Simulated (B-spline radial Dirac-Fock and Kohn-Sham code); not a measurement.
# Core-hole lifetimes of Lr⁺

System: the Lr⁺ ion, configuration [Rn] 5f14 7s2.

These are calculated numbers from a radial B-spline solver; the model is one-electron (LDA, Dirac) transition rates at Dirac-Fock energies.

Partial widths are in eV. Coster-Kronig decay leaves a hole in the same principal shell; its rates are the weakest part of the model, often 1.5 to 2.5 times too large and more for N holes. Holes without an open Auger channel, or with an unreliable SCF state, are not listed.

| hole | radiative | Auger | Coster-Kronig | total | fluorescence yield | lifetime (fs) |
| --- | --- | --- | --- | --- | --- | --- |
| K | 142 | 2.60 | 0 | 145 | 0.982 | 0.00455 |
| L1 | 4.45 | 2.41 | 11.5 | 18.4 | 0.242 | 0.0358 |
| L2 | 7.44 | 3.17 | 2.59 | 13.2 | 0.564 | 0.0499 |
| L3 | 6.05 | 5.23 | 0 | 11.3 | 0.536 | 0.0583 |
| M1 | 0.239 | 1.94 | 19.2 | 21.4 | 0.0112 | 0.0307 |
| M2 | 0.244 | 2.02 | 14.9 | 17.2 | 0.0142 | 0.0383 |
| M3 | 0.276 | 3.13 | 9.42 | 12.8 | 0.0215 | 0.0513 |
| M4 | 0.390 | 4.36 | 0.540 | 5.29 | 0.0738 | 0.125 |
| M5 | 0.354 | 4.72 | 0 | 5.07 | 0.0697 | 0.130 |
| N1 | 0.0176 | 0.684 | 14.7 | 15.4 | 0.00114 | 0.0427 |
| N2 | 0.0206 | 0.724 | 12.2 | 13.0 | 0.00158 | 0.0507 |
| N3 | 0.0134 | 0.850 | 9.13 | 9.99 | 0.00134 | 0.0659 |
| N4 | 0.00975 | 1.01 | 5.53 | 6.54 | 0.00149 | 0.101 |
| N5 | 0.00763 | 1.15 | 5.05 | 6.22 | 0.00123 | 0.106 |
| N6 | 0.000333 | 1.06 | 0 | 1.06 | 0.000316 | 0.623 |
| N7 | 0.000291 | 1.12 | 0 | 1.12 | 0.000259 | 0.587 |
